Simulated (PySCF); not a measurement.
B(H)2(F)(NH3) (BFH₅N), SMILES BF.N (of its parts, which are bonded in the computed structure), neutral, multiplicity 1. Atoms are numbered in the order given.

```xyz
8

B      0.6492    -0.2647     0.0000
H      1.2974    -0.2320     1.0229
H      1.2974    -0.2320    -1.0229
F     -0.3754    -1.2201     0.0000
N     -0.1911     1.1857     0.0000
H     -0.7852     1.2452    -0.8232
H      0.4457     1.9774     0.0000
H     -0.7852     1.2452     0.8232
```
Charge 0, spin multiplicity 1.

Geometry optimised at B3LYP-D3(BJ)/def2-TZVP.

Method: r2SCAN/def2-TZVPD (PySCF).

Mulliken values depend strongly on the basis, most of all with diffuse functions as here. ESP charges are fitted to the potential on shells at 1.4 to 2.0 van der Waals radii. Atomic charges (e):

| atom | Mulliken | ESP fit |
|---|---|---|
| B1 | 0.14 | 0.62 |
| H2 | -0.09 | [?] |
| H3 | -0.09 | [?] |
| F4 | -0.42 | [?] |
| N5 | -0.34 | -0.76 |
| H6 | 0.27 | [?] |
| H7 | 0.25 | [?] |
| H8 | 0.27 | [?] |

Task: Complete the blanks. (Estimate from the structure and the level; the computed values follow.)

Result: 
- H2, ESP fit: -0.25
- H3, ESP fit: -0.25
- F4, ESP fit: -0.41
- H6, ESP fit: 0.36
- H7, ESP fit: 0.34
- H8, ESP fit: 0.36
